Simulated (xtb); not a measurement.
Someone meant to run GFN2-xTB in xtb 6.7.1 on F3Y (SMILES [F][Y]([F])[F]), singlet, geometry from GFN2-xTB (such geometries of metal compounds can be far from the true shape), atoms displaced at random by about 0.06 Å a coordinate.

xtb was given this input:
```
$ xtb mol.xyz --gfn 2 --chrg 0 --uhf 0 --ohess --alpb hexaane --json

# file mol.xyz
4

Y      0.07391161    -0.15416036    -0.33039226
F     -1.49556430    -0.64467492     0.61344356
F     -0.05309178     1.76232005    -0.18127055
F      1.30935384    -0.49420892     1.04927340
```

What the program printed (banner, timings and long lists left out):

```
   ID    Z sym.   atoms
    1   39 Y      1
    2    9 F      2-4

           -------------------------------------------------
          |                Calculation Setup                |
           -------------------------------------------------

########################################################################
[ERROR] Program stopped due to fatal error
-2- Could not setup defaults
-1- solv_model_loadInternalParam: solvent: 'hexaane' is not parametrized
########################################################################
```

Problem. Why isn't this the intended calculation, and what should change?

Solution. The solvent name is misspelt. The program stops before any SCF cycle: `-1- solv_model_loadInternalParam: solvent: 'hexaane' is not parametrized`. Mend: a solvent from the ALPB list, or none as in the mended run.
```diff
-$ xtb mol.xyz --gfn 2 --chrg 0 --uhf 0 --ohess --alpb hexaane --json
+$ xtb mol.xyz --gfn 2 --chrg 0 --uhf 0 --ohess --json
```
The mended run converges to -15.60215 Eh.
